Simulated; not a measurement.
CH8BNSi, SMILES `BN[SiH2]C`, relaxed with RKS PBE0-D4/def2-TZVP from a PBE-D4/def2-SVP geometry. The force threshold is 0.005 eV/Å; the program also tests the step.

The species carries charge 0 and has multiplicity 1.

Start:

```xyz
12

B     1.919   -1.048   -0.437
N     0.898   -0.141   -0.782
Si   -0.101    0.830    0.327
C    -1.860    0.161    0.427
H     2.501   -1.662   -1.315
H     2.201   -1.201    0.739
H     0.690   -0.042   -1.782
H    -0.136    2.245   -0.190
H     0.575    0.789    1.665
H    -2.478    0.789    1.101
H    -2.345    0.156   -0.571
H    -1.864   -0.877    0.818
```

| step | energy (eV) | largest force (eV/Å) | largest move (Å) |
| --- | --- | --- | --- |
| 1 | -11207.1293 | 0.481 | 0.000 |
| 2 | -11207.1763 | 0.232 | 0.028 |
| 3 | -11207.1824 | 0.057 | 0.015 |
| 4 (rejected) | -11207.1824 | 0.056 | 0.001 |
| 5 | -11207.1824 | 0.033 | 0.001 |
| 6 | -11207.1825 | 0.011 | 0.005 |
| 7 | -11207.1825 | 0.004 | 0.002 |

End:

```xyz
12

B     1.898   -1.033   -0.430
N     0.883   -0.139   -0.779
Si   -0.099    0.812    0.314
C    -1.841    0.159    0.424
H     2.481   -1.636   -1.286
H     2.168   -1.182    0.729
H     0.686   -0.041   -1.766
H    -0.133    2.214   -0.188
H     0.571    0.770    1.636
H    -2.441    0.780    1.095
H    -2.325    0.161   -0.556
H    -1.848   -0.864    0.805
```

It took 37 s on 2 threads of a server CPU on a shared host, with 0.44 GiB of host memory at the peak.
